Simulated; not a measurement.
Ni(methallyl)Me(PH3) (C₅H₁₃NiP) was relaxed with PBE0-D4 (def2-SVP) in these states: neutral singlet, neutral triplet. The geometries follow in no particular order.

A:

| atom | x (Å) | y (Å) | z (Å) |
| --- | --- | --- | --- |
| Ni1 | -0.1181 | -0.2330 | 0.4875 |
| C2 | -0.6620 | -0.8650 | -1.3713 |
| C3 | 0.6302 | -0.2972 | -1.3554 |
| C4 | 0.9081 | 0.9973 | -2.0662 |
| C5 | 1.5494 | -0.8126 | -0.4125 |
| H6 | -0.7855 | -1.9418 | -1.1995 |
| H7 | -1.4323 | -0.4101 | -2.0030 |
| H8 | 1.3765 | 0.7885 | -3.0422 |
| H9 | -0.0145 | 1.5654 | -2.2550 |
| H10 | 1.6005 | 1.6314 | -1.4939 |
| H11 | 1.5521 | -1.8838 | -0.1770 |
| H12 | 2.5059 | -0.3053 | -0.2619 |
| C13 | 0.7208 | 0.1643 | 2.1815 |
| H14 | 0.2790 | -0.4388 | 2.9978 |
| H15 | 0.5440 | 1.2250 | 2.4449 |
| H16 | 1.8091 | -0.0010 | 2.2091 |
| P17 | -2.1100 | 0.1281 | 1.1688 |
| H18 | -3.0341 | -0.9532 | 1.1579 |
| H19 | -2.9467 | 1.0635 | 0.4975 |
| H20 | -2.3724 | 0.5782 | 2.4930 |

B:

```xyz
20

Ni    0.6887   -0.6085    0.0305
C     1.1191    1.0332   -1.3243
C     0.2744    1.4840   -0.2898
C    -1.1030    1.9826   -0.6305
C     0.6233    1.2866    1.0610
H     2.2028    0.9937   -1.1571
H     0.8010    1.1173   -2.3660
H    -1.0651    3.0786   -0.7420
H    -1.4696    1.5677   -1.5809
H    -1.8318    1.7591    0.1630
H     1.6794    1.2538    1.3521
H    -0.0804    1.5552    1.8524
C     1.3717   -2.1909    0.9962
H     1.4180   -3.1012    0.3707
H     0.7946   -2.4481    1.9012
H     2.4041   -1.9778    1.3300
P    -1.4965   -1.4202   -0.2320
H    -1.5570   -2.6894   -0.8669
H    -2.6561   -0.8664   -0.8517
H    -2.1175   -1.8094    0.9841
```

Question: Judge from the bond lengths which geometry belongs to which state (an estimate).

Answer: A is the neutral singlet (Ni1–P17 2.136 Å, Ni1–C5 1.982 Å, Ni1–C3 1.990 Å); B is the neutral triplet (Ni1–P17 2.346 Å, Ni1–C5 2.158 Å, Ni1–C3 2.157 Å).

At PBE0-D4/def2-TZVP a singlet lies 1.00 eV below the neutral triplet.

Timing: of two timed runs behind this (PBE0-D4/def2-SVP relaxation; inputs of 20 atoms), the shorter took 78 s of wall time and the longer 7 min, on 4 threads of Arm Neoverse N1. Launch command: `dft run in.yaml --threads 4 --pin off --events-out ev --progress --plain --max-ram 8704MiB`. The hosts were shared, and the program was a development build.
